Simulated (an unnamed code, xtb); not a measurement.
# CH5BCl2Si: which of two isomers lies lower

Structure a: `ClBC[SiH2]Cl`, a singlet. Structure b: `[SiH3]CB(Cl)Cl`, a singlet. Both are isolated molecules in the gas phase, relaxed with PBE0-D3(BJ)/def2-SVP, each in the lowest conformer that the search found.

a (Å):

```xyz
10

C    -0.0042    1.6796    0.3198
B    -1.2713    1.3719   -0.5162
Cl   -2.2390   -0.0492   -0.1557
Cl    1.6703    0.9146   -2.3378
Si    1.4458    0.6515   -0.2927
H     0.2940    2.7377    0.2509
H    -0.1165    1.3853    1.3781
H    -1.6290    2.0420   -1.4501
H     2.7077    1.0895    0.3666
H     1.2048   -0.7943   -0.0389
```

b (Å):

| atom | x (Å) | y (Å) | z (Å) |
| --- | --- | --- | --- |
| C | 0.2489 | 1.9049 | -0.3353 |
| B | 1.6711 | 1.3241 | -0.5042 |
| Cl | 2.7191 | 1.0727 | 0.8832 |
| Cl | 2.2630 | 0.8173 | -2.0788 |
| Si | -0.9994 | 0.5085 | -0.0212 |
| H | -0.0897 | 2.4269 | -1.2440 |
| H | 0.1843 | 2.5813 | 0.5314 |
| H | -0.6347 | -0.2306 | 1.2233 |
| H | -1.0008 | -0.4420 | -1.1722 |
| H | -2.3653 | 1.0921 | 0.1360 |

Question: Estimate E(b) − E(a) at the level CCSD(T)/def2-SVP + ΔMP2/def2-TZVPP.

Answer: Not settled: CCSD(T)/def2-SVP + ΔMP2/def2-TZVPP gives E(b) − E(a) = +1.95 kcal/mol, but this leans on the basis-set step: CCSD(T) alone gives −2.61 kcal/mol.

The same difference at several levels:

```json
{"level": "GFN2-xTB", "geometry": "GFN2-xTB", "E(b) − E(a) (kcal/mol)": "+8.63", "departure from the last row (kcal/mol)": "+6.68", "job, with rough time for the two": "optimisation"}
{"level": "HF/STO-3G", "geometry": "GFN2-xTB", "E(b) − E(a) (kcal/mol)": "+3.11", "departure from the last row (kcal/mol)": "+1.16", "job, with rough time for the two": "single point, 0.28 s"}
{"level": "r2SCAN-D4/def2-SVP", "geometry": "GFN2-xTB", "E(b) − E(a) (kcal/mol)": "−3.13", "departure from the last row (kcal/mol)": "−5.08", "job, with rough time for the two": "single point, 2.1 s"}
{"level": "PBE0-D3(BJ)/def2-SVP", "geometry": "PBE0-D3(BJ)/def2-SVP", "E(b) − E(a) (kcal/mol)": "−1.65", "departure from the last row (kcal/mol)": "−3.59", "job, with rough time for the two": "optimisation, 32 s"}
{"level": "HF/def2-SVP", "geometry": "PBE0-D3(BJ)/def2-SVP", "E(b) − E(a) (kcal/mol)": "+1.74", "departure from the last row (kcal/mol)": "−0.20", "job, with rough time for the two": "part of the CCSD(T) run"}
{"level": "MP2/def2-SVP", "geometry": "PBE0-D3(BJ)/def2-SVP", "E(b) − E(a) (kcal/mol)": "−2.62", "departure from the last row (kcal/mol)": "−4.57", "job, with rough time for the two": "part of the CCSD(T) run"}
{"level": "CCSD(T)/def2-SVP", "geometry": "PBE0-D3(BJ)/def2-SVP", "E(b) − E(a) (kcal/mol)": "−2.61", "departure from the last row (kcal/mol)": "−4.56", "job, with rough time for the two": "single point"}
{"level": "CCSD(T)/def2-SVP + ΔMP2/def2-TZVPP", "geometry": "PBE0-D3(BJ)/def2-SVP", "E(b) − E(a) (kcal/mol)": "+1.95", "departure from the last row (kcal/mol)": "", "job, with rough time for the two": "single point, 16 s"}
```

As drawn, b has 1 B–Cl, 1 Si–H in place of 1 Cl–Si, 1 B–H.

r2SCAN-D4/def2-SVP, PBE0-D3(BJ)/def2-SVP, MP2/def2-SVP, CCSD(T)/def2-SVP put the two in the other order. The largest departure from CCSD(T)/def2-SVP + ΔMP2/def2-TZVPP is that of GFN2-xTB, 6.68 kcal/mol. The last row adds to CCSD(T) the change of the MP2 difference between the two basis sets, here +4.56 kcal/mol, a large step that makes the value less sure.

With harmonic frequencies from PBE0-D3(BJ)/def2-SVP (ideal gas, rigid rotor, one conformer each, 1000 K, 1 atm): on the last row, ΔE + ΔZPE = +1.09 kcal/mol. A mode under 50 cm⁻¹ makes harmonic enthalpies and free energies unreliable, so none is given.

The correlated steps freeze 17 core orbitals. Codes used: unnamed code, xtb 6.7.1; the last row on 2 threads of Intel(R) Xeon(R) 6975P-C (Granite Rapids) on a shared host.
